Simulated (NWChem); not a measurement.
System: AlH$_{5}$SO$_{3}$; SMILES of its parts S.[Al]([OH])([OH])[OH]

Here is an NWChem input.

```
start job
memory heap 200 mb stack 900 mb global 1100 mb
geometry units angstroms noautoz
  Al    -0.119599    -0.573642    -0.029087
  O      1.196509    -0.722401     1.089471
  H      1.021322    -1.104124     1.963965
  O     -1.641917    -1.231082     0.447728
  H     -2.373204    -1.291339    -0.185489
  O      0.357280    -0.426777    -1.716683
  H      0.954468    -1.084094    -2.109340
  S     -0.155851     1.999342    -0.107420
  H      0.993154     1.826862     0.610280
  H      0.419832     1.460312    -1.249742
end
basis spherical
  * library 6-31g*
end
dft
  xc scan
  iterations 150
  mulliken
end
task dft energy
```

Excerpt of the output:

```
             Northwest Computational Chemistry Package (NWChem) 7.3.0
             --------------------------------------------------------

 C1  symmetry detected

                             Geometry "geometry" -> ""
                             -------------------------

 Output coordinates in angstroms (scale by  1.889725989 to convert to a.u.)

  No.       Tag          Charge          X              Y              Z
 ---- ---------------- ---------- -------------- -------------- --------------
    1 Al                  13.0000    -0.02980299     0.66684598     0.04502368
    2 O                    8.0000     1.63512332     0.83151661     0.49927632
    3 H                    1.0000     2.22160841     1.35492821    -0.06924653
    4 O                    8.0000    -0.56496263     1.55237755    -1.33572611
    5 H                    1.0000    -1.50754029     1.59961799    -1.55638661
    6 O                    8.0000    -1.11379759     0.22100409     1.35770944
    7 H                    1.0000    -1.12181813     0.74285850     2.17653928
    8 S                   16.0000     0.02919418    -1.86948385    -0.39229462
    9 H                    1.0000     1.27029236    -1.72195874     0.15812958
   10 H                    1.0000    -0.59311520    -1.57188811     0.81229311

 Effective nuclear repulsion energy (a.u.)     297.5746489280

                                 NWChem DFT Module
                                 -----------------

 Summary of "ao basis" -> "ao basis" (spherical)
 ------------------------------------------------------------------------------
       Tag                 Description            Shells   Functions and Types
 ---------------- ------------------------------  ------  ---------------------
 Al                          6-31g*                  8       18   4s3p1d
 O                           6-31g*                  6       14   3s2p1d
 H                           6-31g*                  2        2   2s
 S                           6-31g*                  8       18   4s3p1d

            General Information
            -------------------
          SCF calculation type: DFT
          Wavefunction type:  closed shell.
          No. of atoms     :    10
          No. of electrons :    58
           Alpha electrons :    29
            Beta electrons :    29
          Charge           :     0
          Spin multiplicity:     1
          Use of symmetry is: off; symmetry adaption is: off
          Maximum number of iterations: 150
          AO basis - number of functions:    88
                     number of shells:    44
          Convergence on energy requested:  1.00D-06
          Convergence on density requested:  1.00D-05
          Convergence on gradient requested:  5.00D-04

              XC Information
              --------------
                         SCAN Method XC Functional
                  SCAN metaGGA Exchange Functional  1.000
                        SCAN Correlation Potential  1.000

             Grid Information
             ----------------
          Grid used for XC integration:  medium
          Radial quadrature: Mura-Knowles
          Angular quadrature: Lebedev.
          Tag              B.-S. Rad. Rad. Pts. Rad. Cut. Ang. Pts.
          ---              ---------- --------- --------- ---------
          Al                  1.25       88           9.0       590
          O                   0.60       49          10.0       434
          H                   0.35       45          11.0       434
          S                   1.00       88          10.0       590
          Grid pruning is: on
          Number of quadrature shells:   548
          Spatial weights used:  Erf1

      Superposition of Atomic Density Guess
      -------------------------------------

 Sum of atomic energies:        -866.06855105

      Non-variational initial energy
      ------------------------------

 Total energy =    -867.139955
 1-e energy   =   -1790.045315
 2-e energy   =     625.330711
 HOMO         =      -0.366124
 LUMO         =      -0.018640

     ---------------------------------------------
      Total Density - Mulliken Population Analysis
     ---------------------------------------------

    Atom       Charge   Shell Charges
 -----------   ------   -------------------------------------------------------
    1 Al  13    11.52   2.00  2.00  5.97  0.51  0.60  0.06  0.13  0.24
    2 O    8     9.15   2.00  0.94  3.19  0.92  2.10  0.01
    3 H    1     0.44   0.35  0.09
    4 O    8     9.15   2.00  0.94  3.19  0.92  2.10  0.01
    5 H    1     0.44   0.35  0.09
    6 O    8     9.15   2.00  0.94  3.17  0.92  2.11  0.01
    7 H    1     0.45   0.35  0.10
    8 S   16    16.29   2.00  2.00  5.98  1.30  2.98  0.57  1.42  0.04
    9 H    1     0.72   0.39  0.33
   10 H    1     0.71   0.37  0.34

   convergence    iter        energy       DeltaE   RMS-Dens  Diis-err
 ---------------- ----- ----------------- --------- --------- ---------
 d= 0,ls=0.0,diis     1   -869.1940382401 -1.17D+03  2.30D-02  1.46D+00
 d= 0,ls=0.0,diis     2   -868.9324492932  2.62D-01  1.52D-02  4.07D+00
 d= 0,ls=0.0,diis     3   -869.3518839849 -4.19D-01  2.03D-03  3.98D-02
 d= 0,ls=0.0,diis     4   -869.3559720376 -4.09D-03  8.31D-04  4.24D-03
 d= 0,ls=0.0,diis     5   -869.3565037397 -5.32D-04  2.59D-04  1.09D-03
  Resetting Diis
 d= 0,ls=0.0,diis     6   -869.3566184806 -1.15D-04  7.83D-05  6.78D-05
 d= 0,ls=0.0,diis     7   -869.3566260090 -7.53D-06  4.20D-05  3.47D-06
 d= 0,ls=0.0,diis     8   -869.3566255651  4.44D-07  2.34D-05  7.23D-06
 d= 0,ls=0.0,diis     9   -869.3566264768 -9.12D-07  3.75D-06  2.09D-07

         Total DFT energy =     -869.356626476807
      One electron energy =    -1795.919356943676
           Coulomb energy =      701.103327542930
    Exchange-Corr. energy =      -72.115246004098
 Nuclear repulsion energy =      297.574648928038

 Numeric. integr. density =       57.999979682221

                       DFT Final Molecular Orbital Analysis
                       ------------------------------------

 Vector   27  Occ=2.000000D+00  E=-2.562000D-01
              MO Center= -5.2D-01,  5.3D-01,  5.5D-01, r^2= 3.4D+00
   Bfn.  Coefficient  Atom+Function         Bfn.  Coefficient  Atom+Function
  ----- ------------  ---------------      ----- ------------  ---------------
    54      0.345283   6 O  py               53     -0.274478   6 O  px
    58      0.268838   6 O  py               57     -0.222947   6 O  px
    22     -0.211261   2 O  py               55     -0.207407   6 O  pz
    39     -0.196876   4 O  pz               38      0.183234   4 O  py
    26     -0.171556   2 O  py               59     -0.158476   6 O  pz

 Vector   28  Occ=2.000000D+00  E=-2.524441D-01
              MO Center= -8.9D-02,  7.4D-01, -6.5D-01, r^2= 4.0D+00
   Bfn.  Coefficient  Atom+Function         Bfn.  Coefficient  Atom+Function
  ----- ------------  ---------------      ----- ------------  ---------------
    38      0.415521   4 O  py               42      0.314249   4 O  py
    74      0.314303   8 S  py               39      0.223853   4 O  pz
    78      0.199312   8 S  py               23      0.191346   2 O  pz
    22      0.179724   2 O  py               43      0.171500   4 O  pz
    27      0.143752   2 O  pz               26      0.132790   2 O  py

 Vector   29  Occ=2.000000D+00  E=-2.448688D-01
              MO Center=  6.1D-01,  9.0D-01, -6.4D-02, r^2= 3.3D+00
   Bfn.  Coefficient  Atom+Function         Bfn.  Coefficient  Atom+Function
  ----- ------------  ---------------      ----- ------------  ---------------
    22      0.377889   2 O  py               26      0.302748   2 O  py
    39     -0.267202   4 O  pz               23      0.252741   2 O  pz
    38     -0.228342   4 O  py               43     -0.207753   4 O  pz
    27      0.202912   2 O  pz               42     -0.187837   4 O  py
    53     -0.157846   6 O  px               74      0.129421   8 S  py

 Vector   30  Occ=0.000000D+00  E=-2.057669D-02
              MO Center=  2.3D-01, -1.8D+00, -1.8D-01, r^2= 2.7D+00
   Bfn.  Coefficient  Atom+Function         Bfn.  Coefficient  Atom+Function
  ----- ------------  ---------------      ----- ------------  ---------------
    86      1.028456   9 H  s                77     -0.865490   8 S  px
    88     -0.680094  10 H  s                73     -0.478740   8 S  px
    85      0.252902   9 H  s                76     -0.245167   8 S  s
    87     -0.198564  10 H  s                10      0.170595   1 Al s
    69      0.166733   8 S  px               79      0.136463   8 S  pz

 Vector   31  Occ=0.000000D+00  E= 3.596308D-03
              MO Center= -1.6D-01,  2.9D-01,  3.0D-01, r^2= 6.3D+00
   Bfn.  Coefficient  Atom+Function         Bfn.  Coefficient  Atom+Function
  ----- ------------  ---------------      ----- ------------  ---------------
    10      1.119154   1 Al s                76     -0.563262   8 S  s
    88      0.556872  10 H  s                56     -0.449611   6 O  s
    79     -0.396281   8 S  pz               40     -0.352775   4 O  s
    86      0.336734   9 H  s                24     -0.333859   2 O  s
    72     -0.294043   8 S  s                78     -0.295174   8 S  py

 Vector   32  Occ=0.000000D+00  E= 1.929830D-02
              MO Center=  2.2D-02, -9.3D-01, -2.4D-02, r^2= 4.5D+00
   Bfn.  Coefficient  Atom+Function         Bfn.  Coefficient  Atom+Function
  ----- ------------  ---------------      ----- ------------  ---------------
    88     -0.973884  10 H  s                76      0.896086   8 S  s
    86     -0.762027   9 H  s                79      0.725133   8 S  pz
    75      0.347884   8 S  pz                6      0.318263   1 Al s
     8     -0.296930   1 Al py               10      0.288531   1 Al s
    40     -0.259405   4 O  s                12      0.225713   1 Al py

     ---------------------------------------------
      Total Density - Mulliken Population Analysis
     ---------------------------------------------

    Atom       Charge   Shell Charges
 -----------   ------   -------------------------------------------------------
    1 Al  13    12.01   2.00  2.00  5.97  0.52  0.93 -0.02  0.26  0.36
    2 O    8     8.81   2.00  0.89  2.91  0.97  2.02  0.01
    3 H    1     0.57   0.47  0.10
    4 O    8     8.79   2.00  0.90  2.91  0.97  2.00  0.01
    5 H    1     0.57   0.47  0.10
    6 O    8     8.82   2.00  0.89  2.91  0.97  2.04  0.01
    7 H    1     0.56   0.46  0.10
    8 S   16    16.27   2.00  2.00  5.97  1.34  3.13  0.59  1.19  0.05
    9 H    1     0.81   0.48  0.33
   10 H    1     0.79   0.46  0.33

     -------------------------------------------
      Total Density - Lowdin Population Analysis
     -------------------------------------------

    Atom       Charge   Shell Charges
 -----------   ------   -------------------------------------------------------
    1 Al  13    12.65   2.00  1.96  5.89  0.42  1.04  0.18  0.49  0.66
    2 O    8     8.55   1.99  0.86  2.78  0.72  2.18  0.02
    3 H    1     0.66   0.44  0.23
    4 O    8     8.53   1.99  0.86  2.77  0.72  2.17  0.02
    5 H    1     0.66   0.44  0.23
    6 O    8     8.57   1.99  0.86  2.78  0.73  2.19  0.02
    7 H    1     0.66   0.43  0.23
    8 S   16    16.09   2.00  1.99  5.90  1.10  2.83  0.59  1.61  0.06
    9 H    1     0.83   0.46  0.37
   10 H    1     0.80   0.43  0.37

     Multipole analysis of the density
     ---------------------------------

     L   x y z        total         alpha         beta         nuclear
     -   - - -        -----         -----         ----         -------
     0   0 0 0     -0.000000    -29.000000    -29.000000     58.000000

     1   1 0 0     -0.095833     -0.047916     -0.047916     -0.000000
     1   0 1 0     -0.280444     -0.140222     -0.140222      0.000000
     1   0 0 1      0.265515      0.132757      0.132757     -0.000000

     2   2 0 0    -29.142844    -93.713632    -93.713632    158.284421
     2   1 1 0     -1.748896      0.428754      0.428754     -2.606404
     2   1 0 1     -0.951922     -0.011003     -0.011003     -0.929916
     2   0 2 0    -31.283405   -189.345296   -189.345296    347.407187
     2   0 1 1      0.960252      2.726095      2.726095     -4.491938
     2   0 0 2    -31.466392    -89.569387    -89.569387    147.672382
```

Level: SCAN/6-31G* (spherical d). Structure relaxed at the PBE-D3(BJ)/def2-SVP level.
